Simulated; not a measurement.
Initial-state core-level shifts of the astatine ion At3+ when its valence configuration changes from [Hg] 6p2. Calculated with a radial shooting solver on a logarithmic mesh with Libxc functionals: Dirac Kohn-Sham, PBE, spin-unpolarised, spherical densities, finite nucleus; open shells fill j = l - 1/2 first; Fermi nuclear charge, rms radius 5.5391 fm. Shifts are changes of the shell-averaged eigenvalues in eV (positive: less bound); the change of the density at the nucleus, which sets a Mossbauer isomer shift, is in e/bohr^3, on a base of 3.504e+06.

| valence | 2p | 3s | 3d | 5p | density at nucleus |
|---|---|---|---|---|---|
| [Xe] 4f13 5d10 6s2 6p3 | -25.180 | -27.815 | -27.636 | -10.427 | +435.1 |
| [Xe] 4f14 5d10 6s1 6p3 | -2.031 | -2.044 | -2.040 | -1.970 | -512.4 |
| [Xe] 4f13 5d9.5 6s2 6p3.5 | -29.137 | -31.694 | -31.537 | -13.608 | +498.7 |
| [Xe] 4f14 5d10 6s1.5 6p2.5 | -1.021 | -1.028 | -1.026 | -0.991 | -253.6 |
| [Xe] 4f14 5d10 6p4 | -4.018 | -4.045 | -4.038 | -3.893 | -1045.3 |
| [Xe] 4f13 5d10 6p5 | -29.117 | -31.781 | -31.594 | -14.212 | -700.5 |
| [Xe] 4f14 5d9 6s2 6p3 | -7.706 | -7.572 | -7.611 | -6.318 | +121.7 |

Time and hardware: 8 timed runs behind this took 0.17 to 0.19 s of wall time each (median 0.18 s), on one thread (processor not recorded).
